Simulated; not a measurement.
Reactions of `FC=N[SiH3]`.

Gas-phase electronic energies from the program, PBE0-D4/def2-TZVP geometries. CCSD(T)/CBS adds triple-zeta CCSD(T) − MP2 to the extrapolated MP2 energy (def2 sets, frozen cores). This one scheme is used for every species. Double bonds are as drawn, so ΔE can hold a change between cis and trans. Elements past krypton have def2 core potentials. For Ge, In outer-core shells are correlated without core-valence functions, which leaves a few kJ/mol of doubt a bond. Scalar relativity is left out up to krypton. One conformer a species, not always the lowest.

```json
{"reaction": "`F/C=N/[SiH3]` + `C[SiH](O)F` → `C[Si](O)(F)[SiH3]` + `N=CF`", "CCSD(T)/CBS(def2) (kJ/mol)": "?"}
{"reaction": "`F/C=N/[SiH3]` + `F[SiH2]N[SiH3]` → `F[SiH2]N([SiH3])[SiH3]` + `N=CF`", "CCSD(T)/CBS(def2) (kJ/mol)": "-8"}
{"reaction": "`F/C=N/[SiH3]` + `C[SiH](Cl)S[SiH2]Cl` → `C[SiH2]/N=C/F` + `Cl[SiH2]S[SiH2]Cl`", "CCSD(T)/CBS(def2) (kJ/mol)": "6"}
{"reaction": "`F/C=N/[SiH3]` + `O[SiH2]F` → `F[SiH2]O[SiH3]` + `N=CF`", "CCSD(T)/CBS(def2) (kJ/mol)": "-56"}
{"reaction": "`F/C=N/[SiH3]` + `O[CH2][AlH][Cl]` → `[SiH3]O[CH2][AlH][Cl]` + `N=CF`", "CCSD(T)/CBS(def2) (kJ/mol)": "-50"}
{"reaction": "`F/C=N/[SiH3]` + `F[SiH](F)Cl` → `F[Si](F)([SiH3])Cl` + `N=CF`", "CCSD(T)/CBS(def2) (kJ/mol)": "?"}
{"reaction": "`F/C=N/[SiH3]` + `O=C=NB(F)F` → `F/C=N/[SiH2]F` + `O=C=NBF`", "CCSD(T)/CBS(def2) (kJ/mol)": "-12"}
{"reaction": "`F/C=N/[SiH3]` + `[OH][In]([OH])[OH]` → `O[SiH2]/N=C/F` + `[OH][InH][OH]`", "CCSD(T)/CBS(def2) (kJ/mol)": "?"}
{"reaction": "`F/C=N/[SiH3]` + `BSCB[SiH3]` → `[SiH3]BCS[SiH3]` + `BN=CF`", "CCSD(T)/CBS(def2) (kJ/mol)": "-13"}
{"reaction": "`F/C=N/[SiH3]` + `[CH3][GeH]([OH])[F]` → `[OH][GeH]([F])[SiH3]` + `C/N=C\\F`", "CCSD(T)/CBS(def2) (kJ/mol)": "102"}
```

(1) Fill in the missing values. (Best estimate.)

Largest T1 diagnostic: 0.017, for `[OH][In]([OH])[OH]`.

Results:

(1) The program gave: `F/C=N/[SiH3]` + `C[SiH](O)F` → `C[Si](O)(F)[SiH3]` + `N=CF`: +57.6 kJ/mol; `F/C=N/[SiH3]` + `F[SiH](F)Cl` → `F[Si](F)([SiH3])Cl` + `N=CF`: +52.8 kJ/mol; `F/C=N/[SiH3]` + `[OH][In]([OH])[OH]` → `O[SiH2]/N=C/F` + `[OH][InH][OH]`: -85.2 kJ/mol.

Wall times of runs on species here (5 to 14 atoms): PBE0-D4/def2-TZVP relaxation (27 runs), 7 s to 2.8 min each on 2 to 4 threads, plus one NVIDIA H100 GPU for 3 of the runs; PBE0-D4/def2-TZVP vibrational analysis (22 runs), 18 s to 4.6 min each on 2 to 4 threads, plus one NVIDIA H100 GPU for one of the runs. They ran on various AMD EPYC, Arm Neoverse and Intel Xeon processors (where recorded). Some hosts and some GPUs were shared, so the times are rough. The program was a development build.
